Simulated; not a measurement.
Task: Coherent X-ray form factor from a spherical all-electron density. Method: Dirac Kohn-Sham, AM05, spin-unpolarised, spherical densities, point nucleus; computed with a radial shooting solver on a logarithmic mesh with Libxc functionals.

sin(theta)/lambda (1/angstrom)  f0 (electrons)
0.05                                   100.904
0.1                                     97.946
0.15                                    93.837
0.2                                     89.216
0.25                                    84.458
0.3                                     79.756
0.4                                     70.959
0.5                                     63.389
0.6                                     57.134
0.8                                     47.733
1                                       41.015
1.25                                    34.727
1.5                                     29.714
2                                       21.915

The species is in the configuration that NIST lists as its ground one. Which atom or ion scatters so?

Result: The rutherfordium ion Rf2+, [Rn] 5f14 7s2. Extrapolating in s^2 from the first two rows gives f0(0) = 101.9, near the electron count 102; among species with that count, the fall with angle is slower the higher Z, and the table is that of Z = 104; from so few rows the species is fixed only to a neighbour or two.

Timing: the run behind this took 0.31 s on one thread (processor not recorded).
